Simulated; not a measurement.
Input for the program:
Input:
```yaml
crystal:
  periodic: [false, false, false]
  atoms:
    - {symbol: O, position_ang: [1.11329667, -0.00428073, -0.15043225]}
    - {symbol: Si, position_ang: [-0.40739510, 0.00156647, 0.05504854]}
    - {symbol: H, position_ang: [-1.09537136, 1.34344815, -0.09927575]}
    - {symbol: H, position_ang: [-0.89761417, -0.45334084, 1.41538614]}
    - {symbol: H, position_ang: [-1.20985646, -0.87779208, -0.88333201]}
basis:
  gaussian:
    orbitals: 6-31G*
hamiltonian:
  xc: pbe0
total_charge: -1
magnetization: {spin_polarized: false}
correlation: {method: ccsd}
```

### Question
What does this run give for the number of basis functions, coupled-cluster correlation energy (without the perturbative part), total energy, T1 diagnostic?

### Answer

| Item | Result |
|---|---|
| number of basis functions | 40 |
| coupled-cluster correlation energy (without the perturbative part) | -0.2981 Eh |
| total energy | -365.8142 Eh |
| T1 diagnostic | 0.010 |

A gas-phase anion may not be bound at this level; its values then depend on the basis.
